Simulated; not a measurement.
Reaction (substitution at a C–C bond): `[ZnH][CH2]C1CO1` + NH₃ → `N[CH2][ZnH]` + `C1CO1`

Calculated with an electronic-structure code (gas phase, PBE0-D4/def2-TZVP geometries, no zero-point term in ΔE). CCSD(T)/CBS is the MP2 limit (def2-TZVPP, def2-QZVPP) plus CCSD(T) − MP2 in def2-TZVPP, frozen cores. This one scheme is used for every species. DFT in def2-TZVPP. Scalar relativity is left out up to krypton. One conformer a species, not always the lowest.

`[ZnH][CH2]C1CO1`:

Cartesian coordinates in Å:
```
Zn -1.119 1.285 -0.970
C -1.132 -0.218 0.311
C 0.218 -0.828 0.129
C 1.434 -0.074 0.410
O 1.012 -0.243 -0.938
H -1.196 2.476 -1.950
H -1.303 0.091 1.345
H -1.925 -0.925 0.050
H 0.309 -1.913 0.141
H 1.348 0.937 0.804
H 2.354 -0.591 0.669
```

NH₃:

Cartesian coordinates in Å:
```
N 0.152 0.232 0.049
H 0.042 -0.327 0.885
H -0.777 0.456 -0.284
H 0.583 -0.361 -0.651
```

`N[CH2][ZnH]`:

Cartesian coordinates in Å:
```
N -0.954 -0.007 -0.797
C -0.203 -0.243 0.440
Zn 1.511 0.712 0.391
H -0.485 -0.419 -1.592
H -1.873 -0.435 -0.754
H -0.081 -1.304 0.705
H -0.762 0.208 1.268
H 2.847 1.487 0.339
```

`C1CO1`:

```xyz
7

C     0.293    0.265   -0.614
C    -0.355   -0.195    0.608
O     0.771   -0.872    0.081
H    -0.171    0.061   -1.576
H     0.942    1.137   -0.581
H    -0.184    0.340    1.539
H    -1.296   -0.736    0.543
```

```csv
level,ΔE (kJ/mol)
r2SCAN,87.9
HF/def2-QZVPP,73.4
```

**Question.** What does CCSD(T)/CBS give? (An estimate is asked.)

**Answer.** The calculation gave: +89.8 kJ/mol. The listed levels differ from it by -1.9, -16.4 kJ/mol.

Largest T1 diagnostic among the species: 0.014.

In def2-TZVPP, CCSD(T) changes the Hartree–Fock value by +16.0 kJ/mol (the triples alone add +3.3 kJ/mol) and MP2 changes it by +20.5 kJ/mol. The D4 term adds +7.4 kJ/mol with B3LYP and +4.1 kJ/mol with PBE0; it sums over pairs of atoms, weighted by their polarisabilities, and B3LYP, whose exchange is more repulsive, gets the larger term.

B3LYP here is the variant with VWN-RPA as its local correlation; programs differ in this.

CCSD(T)/CBS has its own doubt, a few kJ/mol, so smaller differences from it don't rank the levels.

Wall-clock times of runs on species here (4 to 11 atoms): PBE0-D4/def2-TZVPP single point (4 runs), 0.46 to 3.3 s each on 2 threads, plus one NVIDIA H100 GPU for one of the runs; CCSD(T)/def2-TZVPP single point (2 runs), 1.6 to 5.5 s each on 2 threads; MP2/def2-QZVPP single point, 7 s on 2 threads; PBE0-D4/def2-TZVP relaxation (4 runs), 2.4 to 21 s each on 2 threads, plus one NVIDIA H100 GPU for one of the runs; CCSD(T)/def2-QZVPP single point, 10 s on 2 threads; PBE0-D4/def2-TZVP vibrational analysis (3 runs), 7.5 s to 1.8 min each on 2 threads. They ran on AMD EPYC 7R13 or Arm Neoverse V2 (where recorded). Some hosts and some GPUs were shared, and the program was a development build.
